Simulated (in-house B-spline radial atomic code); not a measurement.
Binding energies in Hs

NIST's tabulated ground configuration is [Rn] 5f14 6d6 7s2; each binding energy is the energy of the ion with one electron taken from that subshell, relaxed, less that of the parent. All numbers are computed (Dirac-Kohn-Sham LDA VWN5, spherical fractional occupations; Fermi nucleus of rms radius 5.96664 fm) with a B-spline radial code for spherical atoms, not measured. Energies include first-order Breit, QED and recoil terms.

| subshell | X-ray name | binding energy (eV) | -ε (eV) | relaxation (eV) |
| --- | --- | --- | --- | --- |
| 1s | K | 173206 | 173350.4 | -1031.0 |
| 2s | L1 | 34602.6 | 34599.3 | -201.9 |
| 2p1/2 | L2 | 33733.3 | 33660.4 | -275.2 |
| 2p3/2 | L3 | 24925.6 | 24838.0 | -183.8 |
| 3s | M1 | 9181.6 | 9166.8 | -58.9 |
| 3p1/2 | M2 | 8731.6 | 8711.1 | -65.5 |
| 3p3/2 | M3 | 6626.3 | 6596.4 | -50.7 |
| 3d3/2 | M4 | 5924.6 | 5877.4 | -62.6 |
| 3d5/2 | M5 | 5546.9 | 5499.2 | -58.3 |
| 4s | N1 | 2568.2 | 2555.9 | -24.0 |
| 4p1/2 | N2 | 2348.8 | 2335.8 | -24.5 |
| 4p3/2 | N3 | 1758.1 | 1742.2 | -20.5 |
| 4d3/2 | N4 | 1415.2 | 1396.8 | -21.2 |
| 4d5/2 | N5 | 1315.9 | 1297.2 | -20.2 |
| 4f5/2 | N6 | 864.7 | 842.5 | -22.2 |
| 4f7/2 | N7 | 835.9 | 813.7 | -21.8 |
| 5s | O1 | 641.7 | 633.4 | -11.5 |
| 5p1/2 | O2 | 545.5 | 537.1 | -11.3 |
| 5p3/2 | O3 | 380.6 | 371.7 | -9.9 |
| 5d3/2 | O4 | 240 | 231.0 | -9.4 |
| 5d5/2 | O5 | 216.1 | 207.1 | -9.1 |
| 6s | P1 | 110.1 | 104.1 | -6.6 |
| 6p1/2 | P2 | 77.45 | 71.70 | -6.24 |
| 5f5/2 | - | 53.06 | 44.94 | -7.89 |
| 5f7/2 | - | 48.51 | 40.44 | -7.75 |
| 6p3/2 | P3 | 46.51 | 41.11 | -5.50 |
| 7s | - | 11.5 | 7.94 | -3.62 |
| 6d | - | 9.87 | 5.49 | -4.36 |

Relaxation = -ε minus the binding energy without Breit, QED and recoil terms. With a density functional, K lines can miss by some tenths of a per cent, more in light atoms.

Emission lines follow as differences of binding energies, with λ = 12398.42 eV·Å / E:

| line | holes | energy (eV) | wavelength (Å) |
| --- | --- | --- | --- |
| K-L3 | 1s → 2p3/2 | 148280.9 | 0.083614 |
| K-L2 | 1s → 2p1/2 | 139473.2 | 0.088895 |
| K-M3 | 1s → 3p3/2 | 166580.2 | 0.074429 |
| L3-M5 | 2p3/2 → 3d5/2 | 19378.7 | 0.6398 |
| L2-M4 | 2p1/2 → 3d3/2 | 27808.7 | 0.44585 |
| L1-M3 | 2s → 3p3/2 | 27976.3 | 0.44318 |
| L3-M1 | 2p3/2 → 3s | 15744.0 | 0.7875 |
| L2-N4 | 2p1/2 → 4d3/2 | 32318.1 | 0.38364 |
| M5-N7 | 3d5/2 → 4f7/2 | 4711.0 | 2.6318 |
| M4-N6 | 3d3/2 → 4f5/2 | 5059.9 | 2.4503 |

Task: What screening constant σ does Moseley's law, E = (3/4)·13.6057 eV·(Z - σ)², need for K-L3?

Result: σ = -12.55.

Moseley's non-relativistic formula needs a falling, then negative, screening constant for heavy elements, because relativity binds the 1s electron more strongly than the formula allows.

Task: What does it cost to remove both a 2s and a 4d5/2 electron?

Result: 35978 eV, which is 59.78 eV more than the two single binding energies together.

Task: What does it cost to remove both a 2p1/2 and a 6s electron?

Result: 33860 eV, which is 16.46 eV more than the two single binding energies together.

Task: What does it cost to remove both a 4d3/2 and a 6d electron?

Result: 1436.1 eV, which is 11 eV more than the two single binding energies together.

Cost: 42 timed runs behind this took 1.1 to 2.3 s of wall time each (median 1.4 s), on one thread (processor not recorded).
